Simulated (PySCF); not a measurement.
Precursor series Hf F-OCH3. All species are isolated molecules in the gas phase. One relaxed conformer stands for each flexible species; it need not be the lowest.

Computed with PySCF with TPSSh-D3(BJ)/def2-TZVP // r2SCAN-D4/def2-SVP. 

| species | charge on the central atom (Mulliken) (e) | LUMO (eV) | mean distance from the central atom to its bonded neighbours (Å) | HOMO–LUMO gap (eV) |
|---|---|---|---|---|
| 0 of 4 F replaced by OCH3 | [?] | [?] | [?] | 9.89 |
| 1 of 4 F replaced by OCH3 ([Hf(F)3(OCH3)]) | 1.65 | -0.73 | 1.917 | 7.51 |
| 2 of 4 F replaced by OCH3 ([Hf(F)2(OCH3)2]) | 1.60 | -0.44 | 1.925 | [?] |
| 3 of 4 F replaced by OCH3 | 1.55 | -0.20 | 1.934 | 6.82 |

Fill in the missing entries.


- 0 of 4 F replaced by OCH3, charge on the central atom (Mulliken) (e): 1.69
- 0 of 4 F replaced by OCH3, LUMO (eV): -1.13
- 0 of 4 F replaced by OCH3, mean distance from the central atom to its bonded neighbours (Å): 1.908
- 2 of 4 F replaced by OCH3 ([Hf(F)2(OCH3)2]), HOMO–LUMO gap (eV): 7.12
